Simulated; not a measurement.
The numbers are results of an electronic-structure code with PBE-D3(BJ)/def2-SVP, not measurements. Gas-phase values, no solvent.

Reference species: Ga19P19H44 rod of 8 cages (neutral, multiplicity 1).

The dipole moment is 49.29 D and the HOMO is -4.59 eV. The HOMO–LUMO gap comes out as 1.36 eV.

After one change: the dipole moment drops by 13.77 D; the HOMO falls by 0.27 eV; the HOMO–LUMO gap increases by 0.58 eV.

### Question
Which change was made? The new species is one of these.
(A) Ga7P7H20 rod of 2 cages
(B) Ga15P15H36 rod of 6 cages
(C) Ga11P11H28 rod of 4 cages

### Answer
B, Ga15P15H36 rod of 6 cages
